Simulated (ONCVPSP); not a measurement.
Scattering properties, ONCV potential for strontium

```
Element                 : strontium
Generator               : ONCVPSP 4.0.1
Type                    : optimised norm-conserving Vanderbilt (ONCV)
Functional              : PBE
Relativity              : fully relativistic
Frozen core             : [Ar] 3d10
Valence charge          : 10
Reference configuration : 4s2 4p6 4d1 5s1
Partial waves           : 4s+5s: rc 2.35 bohr, ncon 4, nbas 7, qcut 4.6 1/bohr, 2 projectors; 4p: rc 1.90 bohr, ncon 4, nbas 7, qcut 6.7 1/bohr, 2 projectors, debl 2 Ha; 4d: rc 3.55 bohr, ncon 3, nbas 7, qcut 4.5 1/bohr, 2 projectors, debl 2.5 Ha
Local potential         : polynomial inside 1.50 bohr (lpopt 5, dvloc0 0 Ha)
Core correction         : none
```

Open shells are filled in proportion to 2j + 1.

The phase is arctan(r·R′/R) of the radial function R(r), unwrapped; energies in Ha, scanned from -3 to 5 Ha. A pole is an energy at which the radial function vanishes at the test radius. The pseudo phase is shifted by a multiple of π to meet the all-electron one at the reference energy, and phase errors are pseudo minus all-electron; the curves can meet again beyond the range given. Levels narrower than the energy grid can be missing from the lists of poles.

```tsv
channel	radius (bohr)	reference energy (Ha)	poles, all-electron	poles, pseudo	unbroken range about the reference energy with phases within 0.05 rad	phase error 1 Ha above the reference energy (rad)
s	2.39	-0.12	-1.31, 2.86	-1.31, 2.61, 4.41	below 2.9	-0.004
p3/2	1.92	-0.79	0.11	0.11	the whole range	-0.000
p1/2	1.92	-0.83	0.01	0.01	the whole range	-0.000
d5/2	3.60	-0.03	0.16, 1.66, 4.14	0.17, 1.70, 4.52	below 0.5	+0.066
d3/2	3.60	-0.03	0.16, 1.65, 4.13	0.16, 1.70, 4.51	below 0.4	+0.066
```

Phases in the d5/2 channel:

```
E (Ha)  all-electron  pseudo
 -2.98         1.442   1.442
 -2.54         1.430   1.430
 -2.10         1.414   1.413
 -1.66         1.390   1.390
 -1.22         1.353   1.353
 -0.78         1.279   1.279
 -0.34         1.004   1.007
  0.10        -1.460  -1.457
  0.54        -2.237  -2.139
  0.98        -4.405  -4.344
  1.42        -4.650  -4.635
  1.86        -4.759  -4.752
  2.30        -4.918  -4.916
  2.74        -6.747  -6.672
  3.18        -7.684  -7.658
  3.62        -7.792  -7.769
  4.06        -7.846  -7.819
  4.50        -7.892  -7.853
  4.94        -7.959  -7.884
```

The ONCVPSP run behind this took 7.6 s on one thread (processor not recorded).
